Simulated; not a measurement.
# Nudged elastic band run: FGeH$_{5}$

input.yaml

```yaml
crystal:
  periodic: [false, false, false]
  atoms:
    - { symbol: Ge, position_ang: [0.316923, 3.1e-05, -0.228969] }
    - { symbol: H, position_ang: [-0.040496, 0.000132, 1.276764] }
    - { symbol: H, position_ang: [1.844963, -5.6e-05, -0.339956] }
    - { symbol: H, position_ang: [-0.27638, 1.260155, -0.866421] }
    - { symbol: H, position_ang: [-0.276537, -1.260074, -0.866314] }
    - { symbol: F, position_ang: [-2.690235, 1.4e-05, 1.921739] }
    - { symbol: H, position_ang: [-1.764539, -0.000202, 1.836257] }
basis:
  gaussian: { orbitals: def2-mTZVP }
hamiltonian:
  xc: pbe0
  dispersion: d4
neb:
  order_check: false
  images: 5
  f_tol: 0.05
  max_iterations: 60
  final_atoms:
    - { symbol: Ge, position_ang: [-0.28721318, 1.6e-05, -0.72929903] }
    - { symbol: H, position_ang: [-0.28255194, -5.252e-05, 3.33051843] }
    - { symbol: H, position_ang: [0.91282241, -2.986e-05, 0.22463089] }
    - { symbol: H, position_ang: [-0.35876548, 1.27465751, -1.57914861] }
    - { symbol: H, position_ang: [-0.3588296, -1.27459749, -1.57918754] }
    - { symbol: F, position_ang: [-1.71676942, 3.614e-05, 0.2752931] }
    - { symbol: H, position_ang: [-0.79499379, -2.979e-05, 2.79029276] }
  initial_path:
    images:
      - { positions_ang: [[0.316923, 3.1e-05, -0.228969], [-0.040496, 0.000132, 1.276764], [1.844963, -5.6e-05, -0.339956], [-0.27638, 1.260155, -0.866421], [-0.276537, -1.260074, -0.866314], [-2.690235, 1.4e-05, 1.921739], [-1.764539, -0.000202, 1.836257]] }
      - { positions_ang: [[0.21799348, 1.9e-05, -0.14517053], [-0.05388796, 8.521e-05, 1.49109278], [1.73232977, -4.541e-05, -0.36513732], [-0.41139754, 1.26170533, -0.75487208], [-0.41151374, -1.26164734, -0.75480285], [-2.42327064, 1.594e-05, 1.46321099], [-1.53655437, -0.00013273, 1.79877901]] }
      - { positions_ang: [[0.11906395, 7.01e-06, -0.06137206], [-0.06727992, 3.842e-05, 1.70542156], [1.61969654, -3.482e-05, -0.39031864], [-0.54641508, 1.26325566, -0.64332315], [-0.54649047, -1.26322067, -0.6432917], [-2.15630627, 1.787e-05, 1.00468298], [-1.30856974, -6.347e-05, 1.76130102]] }
      - { positions_ang: [[0.02013443, -4.99e-06, 0.02242641], [-0.08067189, -8.36e-06, 1.91975034], [1.50706331, -2.423e-05, -0.41549996], [-0.68143262, 1.26480599, -0.53177423], [-0.68146721, -1.26479401, -0.53178056], [-1.88934191, 1.981e-05, 0.54615497], [-1.08058511, 5.8e-06, 1.72382303]] }
      - { positions_ang: [[-0.08231477, 2.01e-06, -0.22814874], [-0.14796524, -2.308e-05, 2.39000637], [1.30898301, -2.611e-05, -0.20212301], [-0.57387691, 1.26808983, -0.88089902], [-0.57392134, -1.26806184, -0.88091622], [-1.83181775, 2.525e-05, 0.45586768], [-0.98538801, -6.06e-06, 2.07931294]] }
      - { positions_ang: [[-0.18476398, 9.0e-06, -0.47872388], [-0.21525859, -3.78e-05, 2.8602624], [1.11090271, -2.798e-05, 0.01125394], [-0.46632119, 1.27137367, -1.23002381], [-0.46637547, -1.27132966, -1.23005188], [-1.77429358, 3.07e-05, 0.36558039], [-0.8901909, -1.793e-05, 2.43480285]] }
      - { positions_ang: [[-0.28721318, 1.6e-05, -0.72929903], [-0.28255194, -5.252e-05, 3.33051843], [0.91282241, -2.986e-05, 0.22463089], [-0.35876548, 1.27465751, -1.57914861], [-0.3588296, -1.27459749, -1.57918754], [-1.71676942, 3.614e-05, 0.2752931], [-0.79499379, -2.979e-05, 2.79029276]] }
```

Command:

```bash
$ dft run input.yaml --threads 1 --pin off --max-ram 2048MiB --backend cpu --events-out ev --progress --plain --runs-dir out
```

Output, in part (warnings, iteration lines, the closing report on the highest movable image, with atoms numbered from 0):

```
NEB end point (image 0): max|allowed force component| = 1.087e-2 eV/Å (the criterion of neb.relax_end_points is 1.000e-2)
NEB end point (image 6): max|allowed force component| = 1.837e-2 eV/Å (the criterion of neb.relax_end_points is 1.000e-2)
NEB iter   1: max|band force component| = 5.668e0 eV/Å  barrier→ = 3.1373 eV  barrier← = 3.4533 eV  Δτ_max = 0.2000 Å  (162 SCF iters)
NEB iter   2: max|band force component| = 2.651e0 eV/Å  barrier→ = 2.0930 eV  barrier← = 2.4089 eV  Δτ_max = 0.2000 Å  (137 SCF iters)
NEB iter   3: max|band force component| = 2.610e0 eV/Å  barrier→ = 1.6767 eV  barrier← = 1.9926 eV  Δτ_max = 0.2000 Å  (131 SCF iters)
NEB iter   4: max|band force component| = 6.464e-1 eV/Å  barrier→ = 1.4022 eV  barrier← = 1.7182 eV  Δτ_max = 0.0967 Å  (129 SCF iters)
NEB iter   5: max|band force component| = 1.088e0 eV/Å  barrier→ = 1.3310 eV  barrier← = 1.6469 eV  CI = image 3  Δτ_max = 0.2000 Å  (130 SCF iters)
NEB iter   6: max|band force component| = 1.051e0 eV/Å  barrier→ = 1.8061 eV  barrier← = 2.1220 eV  CI = image 3  Δτ_max = 0.1017 Å  (135 SCF iters)
NEB iter   7: max|band force component| = 5.201e-1 eV/Å  barrier→ = 1.7959 eV  barrier← = 2.1119 eV  CI = image 3  Δτ_max = 0.0556 Å  (129 SCF iters)
NEB iter   8: max|band force component| = 2.240e-1 eV/Å  barrier→ = 1.7734 eV  barrier← = 2.0893 eV  CI = image 3  Δτ_max = 0.0238 Å  (125 SCF iters)
NEB iter   9: max|band force component| = 1.261e-1 eV/Å  barrier→ = 1.7685 eV  barrier← = 2.0844 eV  CI = image 3  Δτ_max = 0.0098 Å  (112 SCF iters)
NEB iter  10: max|band force component| = 9.791e-2 eV/Å  barrier→ = 1.7666 eV  barrier← = 2.0825 eV  CI = image 3  Δτ_max = 0.0083 Å  (104 SCF iters)
NEB iter  11: max|band force component| = 3.602e-2 eV/Å  barrier→ = 1.7663 eV  barrier← = 2.0822 eV  CI = image 3  Δτ_max = 0.0000 Å  (223 SCF iters)
Total energy: -59305.46499653 eV, -2179.4356399344 hartree
Atom 0 at    -0.172135    -0.000002    -0.106888 Å, force    -0.051432     0.000001     0.014498 eV/Å
Atom 1 at    -0.014775    -0.000011     1.754362 Å, force     0.012570    -0.000000     0.018215 eV/Å
Atom 2 at     1.371994    -0.000022     0.025732 Å, force     0.003054    -0.000000    -0.001194 eV/Å
Atom 3 at    -0.583428     1.315540    -0.764904 Å, force     0.002579     0.007221    -0.001443 eV/Å
Atom 4 at    -0.583463    -1.315531    -0.764907 Å, force     0.002579    -0.007221    -0.001443 eV/Å
Atom 5 at    -1.960458     0.000022     0.918469 Å, force     0.043161    -0.000000    -0.017809 eV/Å
Atom 6 at    -0.944036     0.000003     1.671237 Å, force    -0.012510    -0.000000    -0.010825 eV/Å
Dipole moment:     0.426158    -0.000006    -0.155215 e Å
```

The forces met the threshold. Neighbouring images differ by up to 1.4 eV, so the band resolves the path poorly. A vibrational analysis at the climbing image gives 2 clearly imaginary modes (1256i, 143i cm⁻¹): a point of higher order, so a lower path passes nearby. The orbitals stay closed-shell, which can raise the energy where a bond breaks towards radicals; this wasn't checked here.

Final band (atoms are numbered from 1 in the order of the input):

```csv
image,path coordinate (Å),energy (kcal/mol),Ge1–H2 (Å),F6–H7 (Å),Ge1–F6 (Å)
0,0.00,0.0,1.55,0.93,3.70
1,0.68,0.7,1.55,0.93,3.18
2,1.36,10.9,1.60,0.96,2.55
3,2.04,40.7,1.87,1.26,2.06
4,2.92,8.3,2.48,1.80,1.78
5,3.79,-5.7,3.23,2.23,1.75
6,4.66,-7.3,4.06,2.68,1.75
```

Run time: 120 s on 1 thread of Intel(R) Xeon(R) Processor @ 2.70GHz, with other jobs on the host, peak memory 0.14 GiB.
